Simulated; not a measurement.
A set of 12 reactions (ligand exchange), with CCSD(T)/CBS values in kJ/mol:

| reaction | ΔE |
| --- | --- |
| `C[O][Sn]([Cl])([Cl])[SeH]` + `OPO` → `OP(O)[SeH]` + `C[O][SnH]([Cl])[Cl]` | 54.5 |
| `C[NH][AlH2]` + `C/C=C/N` → `C/C=C\[NH][AlH2]` + CH₃NH₂ | -7.7 |
| `[SiH3]OB(O[SiH3])O[SiH3]` + `[OH][InH][Br]` → `[SiH3][O][InH][Br]` + `OB(O[SiH3])O[SiH3]` | -5.8 |
| `[F][GeH2][CH2]Cl` + NH₃ → `[NH2][GeH2][F]` + `CCl` | -39.8 |
| `O=C[Te][SiH2][AlH2]` + `OCS` → `[AlH2][O]CS` + `O=C[Te][SiH3]` | -132.0 |
| `N[Si](F)(F)[SiH3]` + `C1[SiH2][AsH]1` → `[SiH3][As]1C[SiH2]1` + `N[SiH](F)F` | -53.7 |
| `[AlH2][N]1[CH2][AlH]1` + CH₃OH → `C[O][AlH2]` + `[CH2]1[NH][AlH]1` | -29.4 |
| `[F][Ge]([F])([F])[SiH3]` + `NC(O)O` → `OC(O)N[SiH3]` + `[F][GeH]([F])[F]` | -12.0 |
| `C[Se][BH][AlH2]` + CH₃NH₂ → `C[NH][AlH2]` + `B[Se]C` | -116.2 |
| `FC(F)(F)[O][GeH3]` + `OC[TeH]` → `OC[Te][GeH3]` + `OC(F)(F)F` | -32.6 |
| `C=C([SiH3])[SiH2]O` + `[OH][Al]([SH])[Cl]` → `[SiH3][O][Al]([SH])[Cl]` + `C=C[SiH2]O` | -102.4 |
| `N[SiH]([SiH3])[SeH]` + `OCF` → `FCO[SiH3]` + `N[SiH2][SeH]` | -85.0 |

Isolated molecules relaxed with PBE0-D4/def2-TZVP; ΔE leaves out vibrations. CBS: MP2 limit from def2 TZ/QZ plus the TZ coupled-cluster correction, frozen cores. This one scheme is used for every species. Double bonds are as drawn, so ΔE can hold a change between cis and trans. DFT in def2-TZVPP. B3LYP here is the variant with VWN-RPA as its local correlation; programs differ in this. def2 core potentials past Kr. For As, Br, Ge, In, Se, Sn, Te outer-core shells are correlated without core-valence functions, which leaves a few kJ/mol of doubt a bond. Scalar relativity is left out up to krypton. One conformer a species, not always the lowest. Close contacts that the SMILES don't draw, and that count in the energies: Al···Te 2.86 Å in `O=C[Te][SiH2][AlH2]`; S···Al 2.54 Å in `[AlH2][O]CS`.

(1) Give the mean, mean absolute and largest difference (level minus CCSD(T)/CBS, kJ/mol) for: r2SCAN-D4, PBE0-D4, B3LYP-D4, ωB97X-V, B2PLYP, PBE, PBE0, B3LYP, HF/def2-TZVPP, SCS-MP2/def2-TZVPP, CCSD/def2-TZVPP, CCSD(T)/def2-TZVPP, MP2/def2-QZVPP, CCSD/CBS(def2). (Estimate.)

The largest T1 diagnostic in the set is 0.016, for `O=C[Te][SiH3]` (customary mark 0.02).

CCSD(T)/CBS is a level of theory with its own doubt, and the functionals carry their triple-zeta basis error, so these figures describe this set and don't rank the functionals.

Results:

(1) The calculation gave: 
```csv
level,mean,mean absolute,largest
r2SCAN-D4,-0.4,4.1,-14.9
PBE0-D4,3.9,7.0,18.1
B3LYP-D4,-0.5,4.0,-9.3
ωB97X-V,0.2,3.6,9.3
B2PLYP,-2.8,5.3,-13.4
PBE,6.0,9.9,20.7
PBE0,3.4,6.8,14.8
B3LYP,-1.4,6.9,12.9
HF/def2-TZVPP,-8.3,13.2,-29.1
SCS-MP2/def2-TZVPP,-4.4,6.3,-14.1
CCSD/def2-TZVPP,-1.1,3.4,8.8
CCSD(T)/def2-TZVPP,-0.2,2.1,7.1
MP2/def2-QZVPP,-4.0,4.7,-11.7
CCSD/CBS(def2),-0.9,1.9,-4.9
```

Wall times of runs on species here (4 to 16 atoms): PBE0-D4/def2-TZVPP single point (46 runs), 0.46 to 5.5 s each on 2 to 4 threads, plus one NVIDIA H100 GPU for 3 of the runs; wB97X-V/def2-TZVPP single point (46 runs), 1.9 to 16 s each on 2 to 4 threads, plus one NVIDIA H100 GPU for 3 of the runs; MP2/def2-QZVPP single point (40 runs), 4.3 to 44 s each on 2 to 4 threads, plus one NVIDIA H100 GPU for 3 of the runs; PBE0-D4/def2-TZVP vibrational analysis (37 runs), 7.5 s to 4 min each on 2 to 4 threads, plus one NVIDIA H100 GPU for one of the runs. They ran on various AMD EPYC, Arm Neoverse and Intel Xeon processors (where recorded). Some hosts and some GPUs were shared with other jobs. The program was a development build.
